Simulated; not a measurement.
Stepwise reaction of `BN=C=O` with hydrogen chloride, as a gas-phase model of exchange steps in deposition or etching. ΔE in kJ/mol; ΔG adds harmonic PBE0-D4 terms to CCSD(T)/CBS, at 1 bar.

Program: an electronic-structure code. Geometries: PBE0-D4/def2-TZVP. ΔE: electronic, gas phase. CBS: MP2 limit from def2 TZ/QZ plus the TZ coupled-cluster correction, frozen cores. This one scheme is used for every species. DFT in def2-TZVPP. B3LYP here is the variant with VWN-RPA as its local correlation; programs differ in this. One conformer a species, not always the lowest.

| step | reaction | PBE-D4 | B3LYP-D4 | ωB97M-V | CCSD(T)/CBS | ΔG(600 K) |
| --- | --- | --- | --- | --- | --- | --- |
| 1 | `BN=C=O` + HCl → `O=C=NBCl` + H₂ | -80.5 | -73.9 | -75.1 | -74.0 | -66.3 |

**Question.** Give the row of step 2, `O=C=NBCl` + HCl → `O=C=NB(Cl)Cl` + H₂. (An estimate is asked.)

**Answer.** The calculation gave: 
```json
{"step": "2", "reaction": "`O=C=NBCl` + HCl → `O=C=NB(Cl)Cl` + H₂", "PBE-D4": "-62.6", "B3LYP-D4": "-56.2", "ωB97M-V": "-57.2", "CCSD(T)/CBS": "-54.8", "ΔG(600 K)": "-48.9"}
```

**Question.** By hand: ΔE of the 2 steps together at CCSD(T)/CBS.

**Answer.** (-74.0) + (-54.8) = -128.8 kJ/mol, or -64.4 kJ/mol a step.

In ΔE each step is higher than the one before. All are downhill at CCSD(T)/CBS. ΔG lies between -66.3 and -48.9 kJ/mol a step. PBE-D4 differs from CCSD(T)/CBS by -7.8 to -6.5 kJ/mol a step. Isolated molecules leave out the surface, adducts and barriers. Largest T1 diagnostic: 0.017.

Wall times of runs on species here (2 to 6 atoms): PBE-D4/def2-TZVPP single point (5 runs), 0.1 to 1.6 s each; B3LYP-D4/def2-TZVPP single point (5 runs), 0.1 to 2.9 s each; CCSD(T)/def2-TZVPP single point (5 runs), 0.1 to 66 s each; PBE0-D4/def2-TZVP vibrational analysis (5 runs), 0.15 to 69 s each. They ran on 2 to 4 threads of AMD EPYC 7R13 or Arm Neoverse V2 (where recorded). Some hosts were shared with other jobs. The program was a development build.
